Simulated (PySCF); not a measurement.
PySCF input for C3H7ClSi, SMILES Cl[SiH2]/C=C/C, PBE/def2-TZVP. Coordinates come from a PBE0-D3(BJ)/def2-SVP optimisation. The structure was generated by enumeration; whether it is a known compound was not checked. One conformer was computed; it need not be the lowest.

```python
import numpy as np
from pyscf import gto, scf, dft, lo
from pyscf.data import radii
from pyscf.prop.polarizability import rks as pol

mol = gto.M(
    atom='''
    C    -3.22094218    0.58692245   -0.50808801
    C    -1.91729090   -0.12543338   -0.38740074
    C    -0.89491872    0.23111355    0.40635787
    Si    0.67966927   -0.73938879    0.47963415
    Cl    2.27240773    0.40430825   -0.21290418
    H    -3.39245791    0.90907691   -1.54884309
    H    -3.26767861    1.47122526    0.14325053
    H    -4.05793874   -0.08331324   -0.25006096
    H    -1.80879993   -1.02016673   -1.01744933
    H    -1.00408072    1.12982713    1.02850915
    H     0.55654576   -1.94464537   -0.38921532
    H     1.02701982   -1.13941683    1.87308715
    ''',
    basis='def2-TZVP',
    charge=0,
    spin=0,
    max_memory=1600,
    verbose=4,
)
mf = dft.RKS(mol, xc='pbe').density_fit(auxbasis='def2-universal-jkfit')
mf.grids.level = 3
mf.conv_tol = 1e-10
mf.max_cycle = 100
mf.kernel()
mf.analyze()

# [left out here: the lines that compute and print the populations, bond orders and multipoles]
```

Output:

```
PySCF version 2.14.0

[INPUT] verbose = 4
[INPUT] num. atoms = 12
[INPUT] num. electrons = 56
[INPUT] charge = 0
[INPUT] spin (= nelec alpha-beta = 2S) = 0
[INPUT] symmetry False subgroup None
[INPUT] Mole.unit = angstrom
[INPUT] Symbol           X                Y                Z      unit          X                Y                Z       unit  Magmom
[INPUT]  1 C     -3.220942180000   0.586922450000  -0.508088010000 AA   -6.086698583260   1.109122686859  -0.960147186075 Bohr   0.0
[INPUT]  2 C     -1.917290900000  -0.125433380000  -0.387400740000 AA   -3.623154702121  -0.237034735078  -0.732081299054 Bohr   0.0
[INPUT]  3 C     -0.894918720000   0.231113550000   0.406357870000 AA   -1.691151284546   0.436741313176   0.767905082862 Bohr   0.0
[INPUT]  4 Si     0.679669270000  -0.739388790000   0.479634150000 AA    1.284388775583  -1.397242312674   0.906377183489 Bohr   0.0
[INPUT]  5 Cl     2.272407730000   0.404308250000  -0.212904180000 AA    4.294228253045   0.764031862402  -0.402330590975 Bohr   0.0
[INPUT]  6 H     -3.392457910000   0.909076910000  -1.548843090000 AA   -6.410816339014   1.717906386066  -2.926889250025 Bohr   0.0
[INPUT]  7 H     -3.267678610000   1.471225260000   0.143250530000 AA   -6.175017635999   2.780212808942   0.270704268899 Bohr   0.0
[INPUT]  8 H     -4.057938740000  -0.083313240000  -0.250060960000 AA   -7.668392848863  -0.157439206150  -0.472546728846 Bohr   0.0
[INPUT]  9 H     -1.808799930000  -1.020166730000  -1.017449330000 AA   -3.418136481832  -1.927835721093  -1.922700579322 Bohr   0.0
[INPUT] 10 H     -1.004080720000   1.129827130000   1.028509150000 AA   -1.897437567756   2.135063843803   1.943600610109 Bohr   0.0
[INPUT] 11 H      0.556545760000  -1.944645370000  -0.389215320000 AA    1.051719062188  -3.674847158703  -0.735510358285 Bohr   0.0
[INPUT] 12 H      1.027019820000  -1.139416830000   1.873087150000 AA    1.940786184300  -2.153185750420   3.539621720942 Bohr   0.0

nuclear repulsion = 256.784051234217
number of shells = 87
number of NR pGTOs = 320
number of NR cGTOs = 209
basis = def2-TZVP
ecp = {}


[settings echo left out]
init E= -867.924475760803
  HOMO = -0.314078203159265  LUMO = -0.116326659877963  gap/eV = 5.38109
cycle= 1 E= -867.739473229785  delta_E= 0.185  |g|= 0.539  |ddm|=  2.6
  HOMO = -0.165572942542696  LUMO = -0.0120358151865148  gap/eV = 4.17796
cycle= 2 E= -867.638069293179  delta_E= 0.101  |g|= 0.804  |ddm|= 1.21
  HOMO = -0.25280029420523  LUMO = -0.0656515673627247  gap/eV = 5.09258
cycle= 3 E= -867.813132391624  delta_E= -0.175  |g|= 0.0873  |ddm|= 0.828
  HOMO = -0.246273110033316  LUMO = -0.0607953452317815  gap/eV = 5.04711
cycle= 4 E= -867.814441365937  delta_E= -0.00131  |g|= 0.0614  |ddm|= 0.126
  HOMO = -0.24747082321749  LUMO = -0.0610489263916421  gap/eV = 5.07280
cycle= 5 E= -867.815248833019  delta_E= -0.000807  |g|= 0.0259  |ddm|= 0.0535
  HOMO = -0.248042563792854  LUMO = -0.0617515373721922  gap/eV = 5.06924
cycle= 6 E= -867.815431369071  delta_E= -0.000183  |g|= 0.00497  |ddm|= 0.02
  HOMO = -0.247715091735396  LUMO = -0.0614271024796196  gap/eV = 5.06915
cycle= 7 E= -867.815436629684  delta_E= -5.26e-06  |g|= 0.00158  |ddm|= 0.00459
  HOMO = -0.247827867851335  LUMO = -0.0615439901175669  gap/eV = 5.06904
cycle= 8 E= -867.815437271286  delta_E= -6.42e-07  |g|= 0.000348  |ddm|= 0.00137
  HOMO = -0.247799892950674  LUMO = -0.0615134432146682  gap/eV = 5.06911
cycle= 9 E= -867.815437302199  delta_E= -3.09e-08  |g|= 8.98e-05  |ddm|= 0.000377
  HOMO = -0.24780419949304  LUMO = -0.061518462647804  gap/eV = 5.06909
cycle= 10 E= -867.815437304054  delta_E= -1.86e-09  |g|= 3.53e-05  |ddm|= 0.000104
  HOMO = -0.247803999116517  LUMO = -0.0615182089569117  gap/eV = 5.06909
cycle= 11 E= -867.81543730441  delta_E= -3.56e-10  |g|= 7.3e-06  |ddm|= 3.84e-05
  HOMO = -0.247804138130678  LUMO = -0.0615183008482774  gap/eV = 5.06910
cycle= 12 E= -867.815437304423  delta_E= -1.32e-11  |g|= 1.41e-06  |ddm|= 9.8e-06
  HOMO = -0.247803893843547  LUMO = -0.0615180961173465  gap/eV = 5.06909
Extra cycle  E= -867.815437304426  delta_E= -3.41e-12  |g|= 1.87e-06  |ddm|= 3.16e-06
converged SCF energy = -867.815437304426
**** SCF Summaries ****
Total Energy =                        -867.815437304426496
Nuclear Repulsion Energy =             256.784051234217202
One-electron Energy =                -1705.802963257790907
Two-electron Energy =                  581.203474719147152
Two-electron Coulomb Energy =          648.754456286754021
DFT Exchange-Correlation Energy =      -67.550981567606854
HOMO-LUMO gap [eV] =                     5.069094751971286
**** MO energy ****
MO #1   energy= -100.643358486985  occ= 2
MO #2   energy= -65.4260324588514  occ= 2
MO #3   energy= -9.91197946510251  occ= 2
MO #4   energy= -9.89346718829746  occ= 2
MO #5   energy= -9.885206654841    occ= 2
MO #6   energy= -9.15869044511966  occ= 2
MO #7   energy= -6.97910673717979  occ= 2
MO #8   energy= -6.97318079085462  occ= 2
MO #9   energy= -6.9729996829059   occ= 2
[...]
pop of  1 C 4px           0.00089
pop of  1 C 4py           0.00046
pop of  1 C 4pz           0.00062
pop of  1 C 3dxy          0.00099
pop of  1 C 3dyz          0.00121
pop of  1 C 3dz^2         0.00059
pop of  1 C 3dxz          0.00122
pop of  1 C 3dx2-y2       0.00060
pop of  1 C 4dxy          0.00018
pop of  1 C 4dyz          0.00021
pop of  1 C 4dz^2         0.00011
pop of  1 C 4dxz          0.00016
pop of  1 C 4dx2-y2       0.00034
pop of  1 C 4f-3          0.00042
pop of  1 C 4f-2          0.00026
pop of  1 C 4f-1          0.00016
pop of  1 C 4f+0          0.00027
pop of  1 C 4f+1          0.00027
pop of  1 C 4f+2          0.00060
pop of  1 C 4f+3          0.00015
pop of  2 C 1s            1.99985
pop of  2 C 2s            1.06341
pop of  2 C 3s            0.00276
pop of  2 C 4s            0.00169
pop of  2 C 5s            0.00018
pop of  2 C 2px           1.12629
pop of  2 C 2py           1.10541
pop of  2 C 2pz           1.06093
pop of  2 C 3px           0.00301
pop of  2 C 3py           0.00288
pop of  2 C 3pz           0.00334
pop of  2 C 4px           0.00115
pop of  2 C 4py           0.00051
pop of  2 C 4pz           0.00061
pop of  2 C 3dxy          0.00170
pop of  2 C 3dyz          0.00117
pop of  2 C 3dz^2         0.00093
pop of  2 C 3dxz          0.00101
pop of  2 C 3dx2-y2       0.00056
pop of  2 C 4dxy          0.00033
pop of  2 C 4dyz          0.00029
pop of  2 C 4dz^2         0.00017
pop of  2 C 4dxz          0.00029
pop of  2 C 4dx2-y2       0.00044
pop of  2 C 4f-3          0.00066
pop of  2 C 4f-2          0.00030
pop of  2 C 4f-1          0.00023
pop of  2 C 4f+0          0.00030
pop of  2 C 4f+1          0.00037
pop of  2 C 4f+2          0.00063
pop of  2 C 4f+3          0.00017
pop of  3 Si 1s           1.99998
pop of  3 Si 2s           1.99957
pop of  3 Si 3s           1.06446
pop of  3 Si 4s           0.00582
pop of  3 Si 5s           0.00029
pop of  3 Si 2px          1.99978
pop of  3 Si 2py          1.99979
pop of  3 Si 2pz          1.99979
pop of  3 Si 3px          0.62606
pop of  3 Si 3py          0.73630
pop of  3 Si 3pz          0.84378
pop of  3 Si 4px          0.01149
pop of  3 Si 4py          0.01076
pop of  3 Si 4pz          0.01007
pop of  3 Si 5px          0.00095
pop of  3 Si 5py          0.00061
pop of  3 Si 5pz          0.00046
pop of  3 Si 6px          0.00011
pop of  3 Si 6py          0.00009
pop of  3 Si 6pz          0.00007
pop of  3 Si 3dxy         0.00772
pop of  3 Si 3dyz         0.00828
pop of  3 Si 3dz^2        0.00807
pop of  3 Si 3dxz         0.00731
pop of  3 Si 3dx2-y2      0.00853
pop of  3 Si 4dxy         0.00186
pop of  3 Si 4dyz         0.00179
pop of  3 Si 4dz^2        0.00169
pop of  3 Si 4dxz         0.00113
pop of  3 Si 4dx2-y2      0.00209
pop of  3 Si 4f-3         0.00104
pop of  3 Si 4f-2         0.00037
pop of  3 Si 4f-1         0.00063
pop of  3 Si 4f+0         0.00082
pop of  3 Si 4f+1         0.00041
pop of  3 Si 4f+2         0.00022
pop of  3 Si 4f+3         0.00056
pop of  4 Cl 1s           1.99999
pop of  4 Cl 2s           1.99963
pop of  4 Cl 3s           1.86714
pop of  4 Cl 4s           0.00132
pop of  4 Cl 5s           0.00021
pop of  4 Cl 2px          1.99988
pop of  4 Cl 2py          1.99989
pop of  4 Cl 2pz          1.99989
pop of  4 Cl 3px          1.70518
pop of  4 Cl 3py          1.80970
pop of  4 Cl 3pz          1.89025
pop of  4 Cl 4px          0.00173
pop of  4 Cl 4py          0.00166
pop of  4 Cl 4pz          0.00171
pop of  4 Cl 5px          0.00033
pop of  4 Cl 5py          0.00025
pop of  4 Cl 5pz          0.00017
pop of  4 Cl 6px          0.00010
pop of  4 Cl 6py          0.00011
pop of  4 Cl 6pz          0.00014
pop of  4 Cl 3dxy         0.00648
pop of  4 Cl 3dyz         0.00202
pop of  4 Cl 3dz^2        0.00225
pop of  4 Cl 3dxz         0.00359
pop of  4 Cl 3dx2-y2      0.00341
pop of  4 Cl 4dxy         0.00035
pop of  4 Cl 4dyz         0.00013
pop of  4 Cl 4dz^2        0.00015
pop of  4 Cl 4dxz         0.00031
pop of  4 Cl 4dx2-y2      0.00028
pop of  4 Cl 4f-3         0.00042
pop of  4 Cl 4f-2         0.00034
pop of  4 Cl 4f-1         0.00009
pop of  4 Cl 4f+0         0.00018
pop of  4 Cl 4f+1         0.00017
pop of  4 Cl 4f+2         0.00012
pop of  4 Cl 4f+3         0.00025
pop of  5 H 1s            0.85931
pop of  5 H 2s            0.00396
pop of  5 H 3s            0.00248
pop of  5 H 2px           0.00010
pop of  5 H 2py           0.00011
pop of  5 H 2pz           0.00052
pop of  6 H 1s            0.87074
pop of  6 H 2s            0.00385
pop of  6 H 3s            0.00244
pop of  6 H 2px           0.00004
pop of  6 H 2py           0.00040
pop of  6 H 2pz           0.00021
pop of  7 H 1s            0.86035
pop of  7 H 2s            0.00393
pop of  7 H 3s            0.00247
pop of  7 H 2px           0.00041
pop of  7 H 2py           0.00024
pop of  7 H 2pz           0.00008
pop of  8 H 1s            0.87977
pop of  8 H 2s            0.00451
pop of  8 H 3s            0.00264
pop of  8 H 2px           0.00013
pop of  8 H 2py           0.00054
pop of  8 H 2pz           0.00036
pop of  9 H 1s            0.86858
pop of  9 H 2s            0.00438
pop of  9 H 3s            0.00257
pop of  9 H 2px           0.00007
pop of  9 H 2py           0.00048
pop of  9 H 2pz           0.00030
pop of  10 H 1s           1.08156
pop of  10 H 2s           0.00332
pop of  10 H 3s           0.00087
pop of  10 H 2px          0.00014
pop of  10 H 2py          0.00222
pop of  10 H 2pz          0.00142
pop of  11 H 1s           1.08001
pop of  11 H 2s           0.00374
pop of  11 H 3s           0.00099
pop of  11 H 2px          0.00044
pop of  11 H 2py          0.00025
pop of  11 H 2pz          0.00329
 [note: PySCF takes these on meta-Lowdin orbitals]
 ** Mulliken atomic charges  **
charge of    0C =     -0.34868
charge of    1C =     -0.05299
charge of    2C =     -0.38158
charge of    3Si =      0.63726
charge of    4Cl =     -0.29981
charge of    5H =      0.13352
charge of    6H =      0.12233
charge of    7H =      0.13253
charge of    8H =      0.11205
charge of    9H =      0.12362
charge of   10H =     -0.08952
charge of   11H =     -0.08872
Dipole moment(X, Y, Z, Debye): -2.60324, -0.16609,  0.00231
Mulliken charges [-0.3233 -0.1019 -0.1971  0.3323 -0.2465  0.1309  0.1201  0.1294  0.1085
  0.1051 -0.0307 -0.0269] spin [0. 0. 0. 0. 0. 0. 0. 0. 0. 0. 0. 0.]
lowdin charges [-0.2967 -0.1971 -0.3052 -0.0253  0.1947  0.1367  0.1297  0.136   0.1444
  0.1425 -0.0277 -0.032 ] spin [0. 0. 0. 0. 0. 0. 0. 0. 0. 0. 0. 0.]
meta_lowdin charges [-0.3487 -0.053  -0.3816  0.6373 -0.2998  0.1335  0.1223  0.1325  0.112
  0.1236 -0.0895 -0.0887] spin [0. 0. 0. 0. 0. 0. 0. 0. 0. 0. 0. 0.]
IAO charges [-0.4361 -0.0847 -0.4637  0.7753 -0.3217  0.1626  0.1514  0.1615  0.1413
  0.1526 -0.1197 -0.1189] spin [0. 0. 0. 0. 0. 0. 0. 0. 0. 0. 0. 0.]
bond order C1-C2: Mayer 1.000, Wiberg (Lowdin) 1.333
bond order C1-C3: Mayer 0.034, Wiberg (Lowdin) 0.228
bond order C2-C3: Mayer 1.860, Wiberg (Lowdin) 2.042
bond order C2-Si4: Mayer 0.118, Wiberg (Lowdin) 0.292
bond order C3-Si4: Mayer 1.014, Wiberg (Lowdin) 1.191
bond order Si4-Cl5: Mayer 1.151, Wiberg (Lowdin) 1.811
bond order C1-H6: Mayer 0.945, Wiberg (Lowdin) 0.882
bond order C1-H7: Mayer 0.967, Wiberg (Lowdin) 0.894
bond order C1-H8: Mayer 0.946, Wiberg (Lowdin) 0.883
bond order C2-H9: Mayer 0.940, Wiberg (Lowdin) 0.818
bond order C3-H9: Mayer -0.002, Wiberg (Lowdin) 0.109
bond order C2-H10: Mayer 0.001, Wiberg (Lowdin) 0.113
bond order C3-H10: Mayer 0.923, Wiberg (Lowdin) 0.828
bond order Si4-H11: Mayer 0.925, Wiberg (Lowdin) 0.922
bond order Si4-H12: Mayer 0.923, Wiberg (Lowdin) 0.928
dipole / D [-2.6032e+00 -1.6610e-01  2.3000e-03] traceless quadrupole (Buckingham) / D A [[ 0.6884 -1.6051  2.3226]
 [-1.6051  0.0199  1.4   ]
 [ 2.3226  1.4    -0.7084]]
ESP charges [-0.5551  0.156  -0.3228  0.0807 -0.1287  0.1674  0.1592  0.1648  0.0894
  0.1868 -0.0052  0.0073]
Isotropic polarizability 78.3285421975
Polarizability anisotropy 38.0425102134
```

The calculation finished and met its thresholds.
